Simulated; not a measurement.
Reactions of CH₄BrFGe (`F[CH]([GeH3])Br`).

Calculated with an electronic-structure code (gas phase, PBE0-D4/def2-TZVP geometries, no zero-point term in ΔE). CBS: MP2 limit from def2 TZ/QZ plus the TZ coupled-cluster correction, frozen cores. This one scheme is used for every species. DFT in def2-TZVPP. For Br, Ge outer-core shells are correlated without core-valence functions, which leaves a few kJ/mol of doubt a bond. Scalar relativity is left out up to krypton. One conformer a species, not always the lowest.

```tsv
reaction	r2SCAN-D4 (kJ/mol)
`F[CH]([GeH3])Br` + `O[SiH2]S` → `O[SiH2][S][GeH3]` + `FCBr`	-76
`F[CH]([GeH3])Br` + `N[SiH2][SiH3]` → `[SiH3][SiH2][NH][GeH3]` + `FCBr`	-34
`F[CH]([GeH3])Br` + H–F → `FC(F)Br` + GeH₄	9
`F[CH]([GeH3])Br` + `C=NCF` → `C=N[CH](F)[GeH3]` + `FCBr`	15
`F[CH]([GeH3])Br` + `C[SiH2]N` → `C[SiH2][NH][GeH3]` + `FCBr`	-34
`F[CH]([GeH3])Br` + `[F][GeH]([F])[F]` → `[F][Ge]([F])([F])[GeH3]` + `FCBr`	-71
`F[CH]([GeH3])Br` + `CCN` → `CC[NH][GeH3]` + `FCBr`	-24
`F[CH]([GeH3])Br` + BH₃ → `B[CH]([GeH3])Br` + H–F	-122
`F[CH]([GeH3])Br` + NH₃ → `N[CH](F)[GeH3]` + HBr	-18
```

(1) Give the CCSD(T)/CBS values in the same order. (An estimate is asked.)

Largest T1 diagnostic: 0.013, for `[F][Ge]([F])([F])[GeH3]`.

Answers

(1) The program gave: -73, -36, 34, 17, -36, -65, -26, -135, -14 kJ/mol.

Wall times of runs on species here: PBE0-D4/def2-TZVP vibrational analysis (17 runs), 1.2 s to 3.2 min each. They ran on 2 to 4 threads of various AMD EPYC and Arm Neoverse processors (where recorded), plus one NVIDIA H100 GPU for one of the runs. Some shared hosts and GPUs; development build.
